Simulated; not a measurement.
Results of a calculation; reference values are marked as such.
All-electron atom: Np V in [Rn] 5f3. Code: a radial shooting solver on a logarithmic mesh with Libxc functionals. Model: non-relativistic Kohn-Sham, PBE, spin-unpolarised, spherical densities, point nucleus; relativity is left out, which matters for an element this heavy.

Normalised radial functions P(r) = r R(r), r in bohr:

| r | 5s | 6s | 6p |
|---|---|---|---|
| 0.0008379 | 0.0586 | 0.0265 | 0.0006 |
| 0.001301 | 0.0870 | 0.0394 | 0.0014 |
| 0.00202 | 0.1260 | 0.0571 | 0.0032 |
| 0.003137 | 0.1749 | 0.0792 | 0.0074 |
| 0.00487 | 0.2262 | 0.1025 | 0.0164 |
| 0.007562 | 0.2577 | 0.1167 | 0.0347 |
| 0.01174 | 0.2245 | 0.1016 | 0.0681 |
| 0.01823 | 0.0690 | 0.0311 | 0.1183 |
| 0.02831 | -0.2101 | -0.0954 | 0.1649 |
| 0.04395 | -0.4156 | -0.1880 | 0.1420 |
| 0.0677 | -0.1680 | -0.0745 | -0.0214 |
| 0.1051 | 0.4725 | 0.2152 | -0.2246 |
| 0.1632 | 0.3430 | 0.1462 | -0.0861 |
| 0.2534 | -0.7227 | -0.3316 | 0.3086 |
| 0.3935 | -0.2481 | -0.0436 | 0.0475 |
| 0.611 | 1.2989 | 0.5385 | -0.4912 |
| 0.9487 | 1.0139 | -0.2453 | 0.1027 |
| 1.473 | 0.1913 | -0.9680 | 0.8842 |
| 2.287 | 0.0076 | -0.5117 | 0.6169 |
| 3.552 | 0.0000 | -0.0721 | 0.1276 |
| 5.514 | 0.0000 | -0.0018 | 0.0056 |

5s: eigenvalue -289.64 eV, 4 radial nodes at r = 0.0206, 0.0764, 0.189, 0.420 bohr, <r> = 0.741 bohr, 90 % of the charge inside 1.04 bohr. 6s: eigenvalue -72.455 eV, 5 radial nodes at r = 0.0206, 0.0762, 0.187, 0.403, 0.866 bohr, <r> = 1.60 bohr, 90 % of the charge inside 2.26 bohr. 6p: eigenvalue -57.377 eV, 4 radial nodes at r = 0.0649, 0.179, 0.406, 0.908 bohr, <r> = 1.76 bohr, 90 % of the charge inside 2.50 bohr.

Cost: the calculation behind this needed 0.13 s of wall time on one thread (processor not recorded).
